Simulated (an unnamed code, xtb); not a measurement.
PBE against PBE0 for SiH(Me)3 (SMILES C[SiH](C)C), multiplicity 1. Each level is taken at its own relaxed geometries (xtb for GFN2-xTB; the unnamed code for the rest; where no basis is named, def2-TZVP; DFT functionals carry a dispersion term only where D3 is named).

The structure compared is the lowest at PBE0 among those that both levels reach and that pass the checks made (modes over 15 cm⁻¹, clear bonding, no singlet with degenerate open orbitals and, where defined, T1 under 0.022 for singlets or 0.03 for open shells and <S²> within 0.1 of the pure value). Its geometry at PBE0:

```xyz
14

Si     0.0444     0.2247     0.4254
C     -0.8802     1.3551    -0.7502
C      1.7602    -0.1438    -0.2343
C     -0.9107    -1.3665     0.6909
H      0.1820     0.9200     1.7412
H     -1.0046     0.8849    -1.7298
H     -1.8747     1.5949    -0.3655
H     -0.3430     2.2957    -0.8964
H      2.3170    -0.7856     0.4531
H      1.7076    -0.6541    -1.2003
H      2.3349     0.7755    -0.3725
H     -1.0351    -1.9107    -0.2496
H     -1.9060    -1.1656     1.0954
H     -0.3919    -2.0248     1.3924
```
Charge 0, spin multiplicity 1.

```csv
quantity,GFN2-xTB,PBE,PBE0,PBE − PBE0
CC(C)[SiH3] (Cs) above C[SiH](C)C (C3v) (kcal/mol),-8.7,23.7,23.8,-0.1
mean C–H bond (Å),1.086,1.100,1.093,+0.007
mean C–Si bond (Å),1.903,1.886,1.875,+0.011
mean Si–H bond (Å),1.475,1.504,1.495,+0.009
highest mode (cm⁻¹),3046,3050,3132,-81
harmonic zero-point energy (kcal/mol),74.14,72.42,74.46,-2.04
```

Energy differences are electronic, without zero-point terms. The ab initio and DFT runs are restricted. Only some starts were tried; other isomers or loose complexes may lie lower. Modes are matched by rank, not by symmetry. 

PBE0 is itself an approximate functional, so these are differences between two approximations. Differences are taken before rounding.
Bonds are judged by distance (1.2 times the sum of covalent radii, 1.32 for bridging hydrogen, 1.5 where pieces are held stiffly; atoms across a flat four-ring of two O, N, S or halogen bridges, and doubly bridged s-block atoms, are not joined).
